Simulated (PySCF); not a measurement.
**A survey of $^{33}$S NMR shifts**

Method: σ from GIAO-PBE0/pcSseg-1, geometry from GFN2-xTB, in PySCF (single conformer, rapidly exchanging positions averaged, relativity neglected, gas phase).

Shieldings were converted by a linear fit to measured shifts: $^{33}$S (scatter 33.3 ppm rms vs sulfate, solution or neat liquid). Occasional misses reach two or three times the rms, and more in compound classes unlike the fitted ones.

Task: Give the $^{33}$S shifts of `CS(=O)(=O)CO[SiH3]`, `CC(C)(C)c1nncs1`, `CC[P@H](=S)CCCO`, `CC(C)(C)c1cnns1`, `CC(C)(C)c1csnn1`.

Result: 
| compound | environment | δ (ppm) |
| --- | --- | --- |
| CS(=O)(=O)CO[SiH3] | sulfone sulfur | -23 |
| CC(C)(C)c1nncs1 | aromatic ring sulfur | -57 |
| CC[P@H](=S)CCCO | sulfur bonded to P | -572 |
| CC(C)(C)c1cnns1 | aromatic ring sulfur | 185 |
| CC(C)(C)c1csnn1 | aromatic ring sulfur | 191 |

Task: Order these by $^{33}$S shift, lowest first.
A. CC[P@@](C)(=O)CSC
B. CC[P@@H](=S)CCOC
C. CS(=O)(=O)C[SiH2]O
D. CC(C)(C)c1cnsn1

Result: B (-594 ppm, sulfur bonded to P), A (-393 ppm, sulfide sulfur), C (-38 ppm, sulfone sulfur), D (166 ppm, aromatic ring sulfur).

Run times: 9 timed runs behind this (PBE0/pcSseg-1 NMR shielding; inputs of 15 to 21 atoms) took 36 s to 2.7 min of wall time each (median 47 s), on one thread of various Arm Neoverse processors (where recorded). Some hosts were shared with other jobs, which can slow a run.
